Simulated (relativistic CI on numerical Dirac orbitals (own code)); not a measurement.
**One change at a time: Np34+**

Base calculation: Dirac-Coulomb-Breit CI, separate exchange-only KLI orbitals for each configuration, QED by a radiative potential, unscaled Slater integrals.

Configuration list (outside the closed core [Ar] 3d10): 4s2 4p6 4d10 4f13, 4s2 4p6 4d10 4f12 5s, 4s2 4p6 4d9 4f14, 4s2 4p6 4d10 4f11 5s2, 4s2 4p6 4d10 4f12 5p, 4s2 4p6 4d10 4f11 5s 5p, 4s2 4p5 4d10 4f14, 4s2 4p6 4d10 4f12 5d, 4s2 4p6 4d10 4f11 5p2, 4s2 4p6 4d10 4f11 5s 5d, 4s2 4p6 4d9 4f13 5s, 4s2 4p6 4d9 4f12 5s2, 4s2 4p6 4d10 4f11 5p 5d, 4s2 4p6 4d10 4f12 5f, 4s 4p6 4d10 4f14, 4s2 4p6 4d9 4f12 5s 5p, 4s2 4p6 4d10 4f12 6s, 4s2 4p6 4d9 4f13 5p, 4s2 4p6 4d8 4f14 5s, 4s2 4p6 4d10 4f11 5d2, 4s2 4p6 4d10 4f12 5g, 4s2 4p6 4d10 4f12 6p, 4s2 4p6 4d9 4f12 5p2, 4s2 4p6 4d8 4f14 5p, 4s2 4p6 4d10 4f12 6d, 4s2 4p6 4d8 4f13 5s2, 4s2 4p5 4d10 4f12 5s2, 4s2 4p6 4d9 4f13 5d, 4s2 4p6 4d8 4f14 5d, 4s2 4p5 4d10 4f13 5s, 4s2 4p6 4d10 4f12 7s, 4s2 4p5 4d9 4f14 5s, 4s2 4p6 4d9 4f13 6s. Levels of other configurations are missing.

Variants: (1) QED terms removed. Shifts of the energy above 4s2 4p6 4d10 4f13 2F°_7/2, in cm⁻¹, for the lowest level and the first level of each name with at least 55 % of one term (blank where a level changes its place among those of its configuration and J or its character, or is not in the variant):

| Level | Base | Δ(1) |
| --- | --- | --- |
| 4s2 4p6 4d10 4f13 2F°_7/2 | 0 | 0 |
| 4s2 4p6 4d10 4f13 2F°_5/2 | 99278 | -350 |
| 4s2 4p6 4d10 4f12 5s 4H_13/2 | 1478968 | -8584 |
| 4s2 4p6 4d10 4f12 5s 2H_11/2 | 1491783 | -8562 |
| 4s2 4p6 4d10 4f12 5s 4F_9/2 | 1493997 | -8569 |
| 4s2 4p6 4d10 4f12 5s 4H_9/2 | 1578902 | -8922 |
| 4s2 4p6 4d10 4f12 5s 4H_11/2 | 1579706 | -8910 |
| 4s2 4p6 4d10 4f12 5s 4F_7/2 | 1591170 | -8927 |
| 4s2 4p6 4d10 4f12 5s 4F_5/2 | 1600098 | -8911 |
| 4s2 4p6 4d10 4f12 5s 2F_7/2 | 1602234 | -8905 |
| 4s2 4p6 4d10 4f12 5s 4P_1/2 | 1613779 | -8615 |
| 4s2 4p6 4d10 4f12 5s 4P_5/2 | 1638839 | -8918 |
| 4s2 4p6 4d10 4f12 5s 2I_13/2 | 1654028 | -8903 |
| 4s2 4p6 4d10 4f12 5s 2I_11/2 | 1654605 | -8903 |
| 4s2 4p6 4d10 4f12 5s 4P_3/2 | 1666204 | -8918 |
| 4s2 4p6 4d10 4f12 5s 2P_1/2 | 1676115 | -8891 |
| 4s2 4p6 4d10 4f12 5s 4H_7/2 | 1682970 | -9269 |
| 4s2 4p6 4d10 4f12 5s 2S_1/2 | 1830719 | -9220 |
| 4s2 4p6 4d10 4f12 5p 4G°_11/2 | 2056187 | -1762 |
| 4s2 4p6 4d10 4f12 5p 2K°_13/2 | 2229994 | -2081 |
| 4s2 4p6 4d10 4f12 5p 2H°_11/2 | 2234075 | -2091 |
| 4s2 4p6 4d10 4f12 5p 4I°_15/2 | 2724448 | -1999 |

At this charge energies of transitions that change n are usually good to better than 1 %, and those within a shell (Δn = 0) to a few per cent. Terms inside the open d or f shell come out too wide with unscaled integrals, by 10 to 20 % near the neutral atom and by less at high charge.

Ionisation energy from one configuration of each of the two ions, the ground ones as tabulated or assumed: base 1423.24 eV. The NIST ASD value (theoretical) is 1360 ± 70 eV.

LS names give the leading component of a level, which can be under half, so a name can repeat, a term be missing and a line seem to break the LS rules.

Timing: of two timed runs behind this, the shorter took 17 s of wall time and the longer 19 s, on one thread (processor not recorded).
